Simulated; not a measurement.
`C/N=C\[SiH3]` + `C#CN` → `C#CN[SiH3]` + `C=NC` at 500 K and 1 bar (ligand exchange at the Si–C bond).

Program: an electronic-structure code. Geometries: PBE0-D4/def2-TZVP. ΔE: electronic, gas phase. CBS: MP2 limit from def2 TZ/QZ plus the TZ coupled-cluster correction, frozen cores. This one scheme is used for every species. Each species was taken in one conformer, which may not be the lowest.

| species | CCSD(T)/CBS energy (Eh) | H − E (kJ/mol) | S (J/(mol·K)) |
| --- | --- | --- | --- |
| `C/N=C\[SiH3]` | -424.05135 | 260.5 | 376.5 |
| `C#CN` | -132.52893 | 143.8 | 289.2 |
| `C#CN[SiH3]` | -422.82807 | 197.6 | 373.3 |
| `C=NC` | -133.77870 | 206.0 | 296.0 |

H − E and S are ideal-gas, rigid-rotor, harmonic terms from PBE0-D4/def2-TZVP, for one conformer and one mirror image of each species. 1 Eh = 2625.50 kJ/mol, R = 8.31446 J/(mol·K).

Task: By hand: ΔE, ΔH, ΔS and ΔG.

Result: ΔE = (-422.82807) + (-133.77870) − (-424.05135) − (-132.52893) = -0.02649 Eh = -69.5 kJ/mol. Δ(H − E) = 197.6 + 206.0 − 260.5 − 143.8 = -0.7, so ΔH = -70.2 kJ/mol. ΔS = 373.3 + 296.0 − 376.5 − 289.2 = 3.6 J/(mol·K). ΔG = -70.2 − 500 × (3.6)/1000 = -72.0 kJ/mol.

Task: By hand: the equilibrium constant, and the temperature at which ΔG would vanish if ΔH and ΔS stayed fixed.

Result: log₁₀ K = −ΔG/(RT ln 10) = 7.5. ΔH and −TΔS have one sign here, so there is no such temperature.

The number of gas molecules stays the same, so ΔS is small and ΔH decides. A doubt of 5 kJ/mol in ΔE shifts log₁₀ K by 0.5 here. Other conformers and mirror images would add mixing entropy, several J/(mol·K) or more a flexible species. These are equilibria of isolated gas molecules and say nothing of rates. Largest T1 diagnostic: 0.012 (customary marks: 0.02 for closed shells, 0.045 for open ones).

ΔS is within the doubt of such terms, so its sign, and with it that verdict, could turn.

Wall-clock times of runs on species here (6 to 11 atoms): PBE0-D4/def2-TZVP relaxation (4 runs), 4.1 to 24 s each; PBE0-D4/def2-TZVP vibrational analysis (4 runs), 15 s to 3.1 min each. They ran on 2 threads of AMD EPYC 7B13 or Arm Neoverse V1 (where recorded). Some hosts were shared, so the times are rough. The program was a development build.
